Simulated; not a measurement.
`[CH3][Zn][S][Si](F)(F)F` + `C#CO` → `C#C[O][Zn][CH3]` + `F[Si](F)(F)S`  (ligand exchange at a Zn–S bond)

Program: an electronic-structure code. Geometries: PBE0-D4/def2-TZVP. ΔE: electronic, gas phase. CBS: MP2 limit from def2 TZ/QZ plus the TZ coupled-cluster correction, frozen cores. This one scheme is used for every species. Functionals use def2-TZVPP. Scalar relativity is left out up to krypton. Each species was taken in one conformer, which may not be the lowest.

| species | PBE-QIDH energy (Eh) |
| --- | --- |
| `[CH3][Zn][S][Si](F)(F)F` | -2805.69576 |
| `C#CO` | -152.40401 |
| `C#C[O][Zn][CH3]` | -1970.60641 |
| `F[Si](F)(F)S` | -987.47699 |

Problem. Work out ΔE.

Solution. ΔE = (-1970.60641) + (-987.47699) − (-2805.69576) − (-152.40401) = 0.01637 Eh = +43.0 kJ/mol. CCSD(T)/CBS gives +41.7 kJ/mol.

Largest T1 diagnostic among the species: 0.016.

At CCSD(T), def2-SVP lies −9.2 kJ/mol from the extrapolated value and def2-TZVPP −6.1 kJ/mol. From BLYP to BHLYP (50 % exact exchange), in def2-TZVPP and without D4, ΔE moves by +9.1 kJ/mol. The D4 term adds +4.7 kJ/mol with B3LYP and +2.7 kJ/mol with PBE0; it sums over pairs of atoms, weighted by their polarisabilities, and B3LYP, whose exchange is more repulsive, gets the larger term.

B3LYP here is the variant with VWN-RPA as its local correlation; programs differ in this.

Wall times of runs on species here (5 to 10 atoms): CCSD(T)/def2-SVP single point (2 runs), 0.3 to 3.4 s each on 2 to 4 threads; PBE0-D4/def2-TZVP vibrational analysis (4 runs), 10 s to 1.7 min each on 2 to 4 threads, plus one NVIDIA H100 GPU for 2 of the runs. They ran on AMD EPYC 7R13 or Arm Neoverse V2 (where recorded). Some hosts and some GPUs were shared, so the times are rough. The program was a development build.
